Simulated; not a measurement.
Reaction (formal hydrolysis of the Si–O bond): `C[SiH](S)O[SiH3]` + H₂O → `C[SiH](O)S` + `O[SiH3]`

Gas-phase electronic energies from the program, PBE0-D4/def2-TZVP geometries. CCSD(T)/CBS is the MP2 limit (def2-TZVPP, def2-QZVPP) plus CCSD(T) − MP2 in def2-TZVPP, frozen cores. This one scheme is used for every species. DFT in def2-TZVPP. B3LYP here is the variant with VWN-RPA as its local correlation; programs differ in this. One conformer a species, not always the lowest.

`C[SiH](S)O[SiH3]`:

```xyz
13

C    -0.581   -1.982   -0.337
Si   -0.884   -0.154   -0.380
S    -0.081    0.549   -2.236
O    -0.164    0.586    0.891
Si    1.235    1.355    1.268
H    -0.916   -2.396    0.617
H    -1.124   -2.484   -1.141
H     0.484   -2.203   -0.450
H    -2.324    0.186   -0.303
H    -0.609    1.779   -2.121
H     2.409    0.521    0.901
H     1.320    2.656    0.558
H     1.234    1.588    2.733
```

H₂O:

```xyz
3

O    -0.346   -0.165    0.065
H     0.016    0.617    0.487
H     0.330   -0.452   -0.552
```

`C[SiH](O)S`:

Cartesian coordinates in Å:
```
C 0.021 0.680 1.200
Si -0.061 0.192 -0.584
O -1.493 -0.600 -0.768
S 1.602 -1.006 -1.203
H 0.928 1.253 1.400
H -0.845 1.293 1.463
H 0.020 -0.203 1.842
H 0.041 1.361 -1.497
H -1.640 -1.036 -1.609
H 1.428 -1.934 -0.245
```

`O[SiH3]`:

Cartesian coordinates in Å:
```
O 0.492 -0.793 -0.878
Si -0.002 0.322 0.230
H -0.079 -1.543 -1.044
H -1.293 0.951 -0.162
H 1.064 1.348 0.277
H -0.181 -0.285 1.578
```

Problem. Is it downhill or uphill in electronic energy at CCSD(T)/CBS, and by how much? (Estimate.)

Solution. The calculation gave: Uphill: ΔE = +21.8 kJ/mol.

Problem. What do these levels give: PBE-D4, B3LYP-D4, ωB97X-V, ωB97M-V, PBE0, CCSD/def2-TZVPP, CCSD(T)/def2-TZVPP, HF/def2-QZVPP, MP2/def2-QZVPP, HF/CBS(def2), MP2/CBS(def2), CCSD/CBS(def2)? (Best estimate.)

Solution. Computed: PBE-D4 14.9, B3LYP-D4 20.7, ωB97X-V 16.7, ωB97M-V 16.7, PBE0 11.8, CCSD/def2-TZVPP 19.0, CCSD(T)/def2-TZVPP 19.2, HF/def2-QZVPP 17.7, MP2/def2-QZVPP 21.4, HF/CBS(def2) 17.9, MP2/CBS(def2) 22.1, CCSD/CBS(def2) 21.5 kJ/mol.

Largest T1 diagnostic among the species: 0.011.

From PBE to PBE0 (25 % exact exchange), in def2-TZVPP and without D4, ΔE moves by +3.5 kJ/mol. The D4 term adds +10.5 kJ/mol with B3LYP and +6.2 kJ/mol with PBE0; it sums over pairs of atoms, weighted by their polarisabilities, and B3LYP, whose exchange is more repulsive, gets the larger term.

Wall-clock times of runs on species here (3 to 13 atoms): CCSD(T)/def2-QZVPP single point, 1.4 s on 2 threads; PBE0-D4/def2-TZVPP single point (4 runs), 0.2 to 6.5 s each on 2 to 4 threads; B3LYP-D4/def2-TZVPP single point (4 runs), 0.25 to 10 s each on 2 to 4 threads; wB97M-V/def2-TZVPP single point (4 runs), 0.55 to 23 s each on 2 to 4 threads; PBE0-D4/def2-TZVP vibrational analysis (3 runs), 0.8 s to 2.5 min each on 2 threads; CCSD(T)/def2-TZVPP single point (4 runs), 0.3 s to 6.6 min each on 2 to 4 threads. They ran on Arm Neoverse V1 or Arm Neoverse V2 (where recorded). Some hosts were shared with other jobs. The program was a development build.
